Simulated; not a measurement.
`[NH2][Zn][CH2]O` + H₂S → `O[CH2][Zn][SH]` + NH₃  (ligand exchange at a Zn–N bond)

Isolated molecules relaxed with PBE0-D4/def2-TZVP; ΔE leaves out vibrations. CCSD(T)/CBS is the MP2 limit (def2-TZVPP, def2-QZVPP) plus CCSD(T) − MP2 in def2-TZVPP, frozen cores. This one scheme is used for every species. DFT in def2-TZVPP. B3LYP here is the variant with VWN-RPA as its local correlation; programs differ in this. Scalar relativity is left out up to krypton. One conformer a species, not always the lowest.

```csv
level,ΔE (kJ/mol)
PBE-D4,-82.3
ωB97M-V,-77.3
B3LYP,-78.3
HF/def2-TZVPP,-85.6
SCS-MP2/def2-TZVPP,-69.8
CCSD/def2-TZVPP,-72.2
CCSD(T)/def2-TZVPP,-72.2
HF/CBS(def2),-84.2
```

Question: What does CCSD(T)/CBS give? (An estimate is asked.)

Answer: The calculation gave: -77.0 kJ/mol. The listed levels differ from it by -5.3, -0.3, -1.3, -8.6, 7.2, 4.8, 4.8, -7.2 kJ/mol.

Largest T1 diagnostic among the species: 0.014.

In def2-TZVPP, CCSD(T) changes the Hartree–Fock value by +13.4 kJ/mol (the triples alone add −0.0 kJ/mol) and MP2 changes it by +14.5 kJ/mol.

CCSD(T)/CBS has its own doubt, a few kJ/mol, so smaller differences from it don't rank the levels.

Wall-clock times of runs on species here (3 to 9 atoms): CCSD(T)/def2-TZVPP single point (2 runs), 0.3 to 1.6 s each on 2 threads; PBE0-D4/def2-TZVP relaxation (4 runs), 0.6 to 88 s each on 2 to 4 threads. They ran on various AMD EPYC and Arm Neoverse processors (where recorded). Some hosts were shared, and the program was a development build.
